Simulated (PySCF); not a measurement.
**Sg⁹⁵⁺: ionisation energy**

Sg⁹⁵⁺ [Ne] 3s1 (2S) → Sg⁹⁶⁺ [Ne] (1S), as a difference of total energies. Calculation: PySCF 2.14, in an uncontracted even-tempered set (16 s from 41 bohr⁻², ratio 2.5; 13 p from 53 bohr⁻², ratio 2.5; 4 d from 190 bohr⁻², ratio 2.7; 4 f from 280 bohr⁻², ratio 2.7); scalar relativity by spin-free X2C-1e. Correlated levels: outer shells: 1s2 frozen; virtual orbitals above 40 to 60 times the deepest correlated orbital energy dropped. The calculations carry no spin-orbit coupling.

```tsv
method	ionisation energy (eV)
UHF	17562.8
MP2 (outer shells)	17563.8
SCS-MP2 (outer shells)	17563.6
CCSD (outer shells)	17563.8
CCSD(T) (outer shells)	17563.8
```

Breit and QED terms and the two-electron picture change are absent.

For comparison: 17500 ± 400 eV (theoretical estimate listed by NIST; NIST Atomic Spectra Database, ionization energies).
